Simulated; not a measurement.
`[SiH3][O][Zn][Cl]` + NH₃ → `[NH2][Zn][O][SiH3]` + HCl at 600 K and 1 bar (ligand exchange at a Zn–Cl bond).

Isolated molecules relaxed with PBE0-D4/def2-TZVP; ΔE leaves out vibrations. CCSD(T)/CBS adds triple-zeta CCSD(T) − MP2 to the extrapolated MP2 energy (def2 sets, frozen cores). This one scheme is used for every species. Scalar relativity is left out up to krypton. Each species was taken in one conformer, which may not be the lowest.

```csv
species,CCSD(T)/CBS energy (Eh),H − E (kJ/mol),S (J/(mol·K))
`[SiH3][O][Zn][Cl]`,-2604.33020,131.9,436.6
NH₃,-56.50880,112.4,219.5
`[NH2][Zn][O][SiH3]`,-2200.41345,202.2,462.0
HCl,-460.38127,35.4,207.2
```

H − E and S are ideal-gas, rigid-rotor, harmonic terms from PBE0-D4/def2-TZVP, for one conformer and one mirror image of each species. 1 Eh = 2625.50 kJ/mol, R = 8.31446 J/(mol·K).

Task: By hand: ΔE, ΔH, ΔS and ΔG.

Result: ΔE = (-2200.41345) + (-460.38127) − (-2604.33020) − (-56.50880) = 0.04428 Eh = 116.3 kJ/mol. Δ(H − E) = 202.2 + 35.4 − 131.9 − 112.4 = -6.7, so ΔH = 109.6 kJ/mol. ΔS = 462.0 + 207.2 − 436.6 − 219.5 = 13.1 J/(mol·K). ΔG = 109.6 − 600 × (13.1)/1000 = 101.7 kJ/mol.

Task: By hand: the equilibrium constant, and the temperature at which ΔG would vanish if ΔH and ΔS stayed fixed.

Result: log₁₀ K = −ΔG/(RT ln 10) = -8.9. ΔG = 0 at ΔH/ΔS = 8366 K, far beyond where these terms or the molecules hold.

The number of gas molecules stays the same, so ΔS is small and ΔH decides. A doubt of 5 kJ/mol in ΔE shifts log₁₀ K by 0.4 here. Other conformers and mirror images would add mixing entropy, several J/(mol·K) or more a flexible species. Modes under 60 cm⁻¹, often nearly free rotors, make the harmonic entropy too high. These are equilibria of isolated gas molecules and say nothing of rates. Largest T1 diagnostic: 0.015 (customary marks: 0.02 for closed shells, 0.045 for open ones).

Wall-clock times of runs on species here (2 to 9 atoms): PBE0-D4/def2-TZVP relaxation (4 runs), 0.65 s to 2.1 min each; PBE0-D4/def2-TZVP vibrational analysis (4 runs), 1.5 s to 1.9 min each. They ran on 2 to 4 threads of AMD EPYC 7R13 or Arm Neoverse V1 (where recorded). Some hosts were shared with other jobs. The program was a development build.
